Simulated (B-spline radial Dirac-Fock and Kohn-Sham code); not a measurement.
**Width and fluorescence yield of the K (1s) hole, Re to Fr**

Method: independent-particle radiative and Coulomb Auger rates from relativistic LDA hole-state orbitals, with Dirac-Fock energies. Computed with a radial finite-basis atomic code. Free neutral atoms. Recommended widths: Campbell and Papp (2001); yields: xraylib tables.

```tsv
Z	element	Γ (eV)	recommended Γ	ω	tabulated ω
75	Re	41.0	42.2	0.961	0.955
76	Os	43.2	44.6	0.963	0.957
77	Ir	45.5	47.0	0.964	0.958
78	Pt	47.9	49.5	0.966	0.959
79	Au	50.4	52.1	0.967	0.960
80	Hg	53.1	54.8	0.968	0.962
81	Tl	55.8	57.6	0.969	0.963
82	Pb	?	?	?	?
83	Bi	61.5	63.6	0.971	0.964
84	Po	64.6	66.8	0.972	0.965
85	At	67.7	70.0	0.973	0.966
86	Rn	71.0	73.4	0.974	0.967
87	Fr	74.3	76.9	0.975	0.967
```

Question: What does the model give for Pb?

Answer: Γ = 58.6 eV, ω = 0.970; the recommended width is 60.6 eV; the tabulated yield is 0.963.
